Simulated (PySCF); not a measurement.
SMILES COCCc1ccco1 (C7H10O2) (GFN2-xTB optimised geometry):

```
19

C     -2.665    -3.211     1.443
O     -3.079    -1.871     1.527
C     -2.042    -0.927     1.445
C     -1.439    -0.779     0.034
C     -0.452     0.333     0.000
C      0.912     0.333     0.000
C      1.311     1.693     0.000
C      0.161     2.416     0.004
O     -0.910     1.604     0.006
H     -2.313    -3.472     0.438
H     -3.538    -3.816     1.680
H     -1.867    -3.425     2.165
H     -1.240    -1.175     2.158
H     -2.495     0.023     1.741
H     -0.938    -1.702    -0.260
H     -2.253    -0.577    -0.665
H      1.554    -0.524    -0.006
H      2.313     2.071    -0.003
H     -0.024     3.472     0.004
```

Computed with B3LYP/def2-SVP (PySCF 2.14.0).

Question: What are the frontier orbital energies and the dipole moment?

Answer: HOMO-2 -7.71 eV, HOMO-1 -7.13 eV, HOMO -6.05 eV, LUMO 0.30 eV, LUMO+1 1.53 eV; dipole moment 1.58 D.

On the same geometry PBE/def2-SVP in PySCF gives HOMO-2 -6.71 eV, HOMO-1 -5.83 eV, HOMO -5.17 eV, LUMO -0.45 eV, LUMO+1 0.93 eV; dipole moment 1.40 D.

Meta-Löwdin charges at B3LYP/def2-SVP: C1 -0.07, O2 -0.40, C3 0.05, C4 -0.19, C5 0.17, C6 -0.18, C7 -0.16, C8 0.04, O9 -0.24, H10 0.08, H11 0.11, H12 0.08, H13 0.07, H14 0.10, H15 0.10, H16 0.11, H17 0.11, H18 0.11, H19 0.12.
